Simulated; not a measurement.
Lv, 116 electrons, occupied as [Rn] 5f14 6d10 7s1.5 7p4 7d0.5 (fractional occupations, a model configuration). All-electron calculation, Dirac Kohn-Sham, PBE, spin-unpolarised, spherical densities, finite nucleus; open shells fill j = l - 1/2 first; Fermi nuclear charge, rms radius 6.12 fm (estimated from 0.836 A^(1/3) + 0.57 fm). Program: a radial shooting solver on a logarithmic mesh with Libxc functionals.

Spin-orbit splittings of the eigenvalues, e(l+1/2) - e(l-1/2), with zeta = 2 splitting/(2l+1) and mean radii in bohr:

| shell | occ. | splitting (eV) | zeta (eV) | <r> j=l-1/2 | <r> j=l+1/2 |
|---|---|---|---|---|---|
| 2p | 6 | 13320 | 8879 | 0.02864 | 0.04281 |
| 3p | 6 | 3241 | 2160 | 0.09192 | 0.1172 |
| 3d | 10 | 526.5 | 210.6 | 0.09964 | 0.1063 |
| 4p | 6 | 934.3 | 622.9 | 0.2096 | 0.2552 |
| 4d | 10 | 144.5 | 57.80 | 0.2462 | 0.2579 |
| 4f | 14 | 43.01 | 12.29 | 0.2368 | 0.2423 |
| 5p | 6 | 274.4 | 183.0 | 0.4271 | 0.5146 |
| 5d | 10 | 37.78 | 15.11 | 0.5396 | 0.5646 |
| 5f | 14 | 8.527 | 2.436 | 0.6346 | 0.6494 |
| 6p | 6 | 62.68 | 41.79 | 0.8905 | 1.108 |
| 6d | 10 | 5.587 | 2.235 | 1.358 | 1.451 |
| 7p | 4 | 6.795 | 4.530 | 2.309 | 3.213 |
| 7d | 0.5 | 0.02155 | 0.008622 | 11.99 | 12.62 |

Time and hardware: the calculation behind this took 0.36 s of wall time on one thread (processor not recorded).
